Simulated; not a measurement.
Results of a calculation; reference values are marked as such.
All-electron atom: neutral nobelium in [Rn] 5f14 7s2. Code: a radial shooting solver on a logarithmic mesh with Libxc functionals. Model: non-relativistic Kohn-Sham, PBE, spin-polarised, spherical densities, point nucleus; relativity is left out, which matters for an element this heavy.

Unscreened Slater integrals over Kohn-Sham orbitals (eV). They are taken over the spin-up orbitals.

F0(7s,7s): 5.3843
F0(7s,5f): 6.9893
G3(7s,5f): 0.18951
F0(7s,6p): 6.7653
G1(7s,6p): 0.38546
F0(7s,6s): 6.8303
G0(7s,6s): 0.21438
F0(5f,5f): 25.548
F2(5f,5f): 12.690
F4(5f,5f): 8.3093
F6(5f,5f): 6.1137
F0(5f,6p): 17.243
F2(5f,6p): 6.5670
G2(5f,6p): 3.4154
G4(5f,6p): 2.6149
F0(5f,6s): 18.997
G3(5f,6s): 3.8870
F0(6p,6p): 14.518
F2(6p,6p): 7.9128
F0(6p,6s): 15.392
G1(6p,6s): 10.559
F0(6s,6s): 16.483

Timing: the run behind this took 0.52 s of wall time on one thread of Arm Neoverse N1. The host was shared, so the time is rough.
